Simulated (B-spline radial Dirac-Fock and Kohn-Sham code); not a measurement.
A summary of the ionisation energies of thorium (Z = 90) against charge, from Dirac-Fock (average of configuration) total-energy differences with a finite nucleus, the Breit interaction including its frequency dependence, and self-energy and vacuum-polarisation corrections and from the NIST table. The largest relative steps of the computed values, from charge +5 on, come at Th¹⁰⁺ (80 electrons left, 125.5 to 164.7 eV); Th¹²⁺ (78 electrons left, 181.5 to 264.7 eV); Th⁶²⁺ (28 electrons left, 4312.5 to 7040.7 eV); Th⁸⁰⁺ (10 electrons left, 11513.8 to 25234.7 eV). The median of |NIST − computed| / NIST over the 88 ions is 1.28 %.

```
charge  computed (eV)  NIST (eV)
     0           5.18     6.3067
     6          85.41         82
    12          264.7        262
    18          418.9        424
    24          712.9        720
    30         1157.4       1090
    36         1538.1       1530
    42         1957.1       1980
    48         2688.8       2669
    54         3464.9       3375
    60         4230.3       4230
    66         7720.8       7650
    72         9521.0       9220
    78        11340.0      11340
    84        27053.1      29410
```
